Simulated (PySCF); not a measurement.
C2H6Al2Cl4O2, neutral, multiplicity 1.

```xyz
16

Al     0.0000     0.0000     1.4019
Al     0.0000     0.0000    -1.4019
O     -1.0879    -0.5340     0.0000
C     -2.1042    -1.5517     0.0000
H     -1.9856    -2.1861     0.9004
H     -3.1056    -1.0780     0.0000
H     -1.9856    -2.1861    -0.9004
Cl     0.6267    -1.7022     2.4864
Cl    -0.6267     1.7022     2.4864
O      1.0879     0.5340     0.0000
C      2.1042     1.5517     0.0000
H      1.9856     2.1861    -0.9004
H      1.9856     2.1861     0.9004
H      3.1056     1.0780     0.0000
Cl     0.6267    -1.7022    -2.4864
Cl    -0.6267     1.7022    -2.4864
```
Charge 0, spin multiplicity 1.

Geometry optimised at PBE-D3(BJ)/def2-SVP. The isomer is the one that the SMILES or the coordinates give; other isomers of the formula were not compared. The values are those of a single conformer.

Calculation: PBE/pcSseg-1 (PySCF). Non-relativistic, no solvent.

Computed absolute GIAO shielding of each atom: isotropic value and principal components (ppm):
```
atom  σ(iso)    σ11    σ22     σ33   span
----  ------  -----  -----  ------  -----
Al1    457.6  409.0  438.6   525.3  116.3
Al2    457.6  409.0  438.6   525.3  116.3
O3     279.4  240.7  275.4   322.1   81.4
C4     122.0   88.8   97.5   179.9   91.1
H5      27.1   21.7   26.2    33.5   11.8
H6      27.3   22.8   24.0    35.0   12.1
H7      27.1   21.7   26.2    33.5   11.8
Cl8    956.6  875.0  915.9  1079.0  203.9
Cl9    956.6  875.0  915.9  1079.0  203.9
O10    279.4  240.7  275.4   322.1   81.4
C11    122.0   88.8   97.5   179.9   91.1
H12     27.1   21.7   26.2    33.5   11.8
H13     27.1   21.7   26.2    33.5   11.8
H14     27.3   22.8   24.0    35.0   12.1
Cl15   956.6  875.0  915.9  1079.0  203.9
Cl16   956.6  875.0  915.9  1079.0  203.9
```
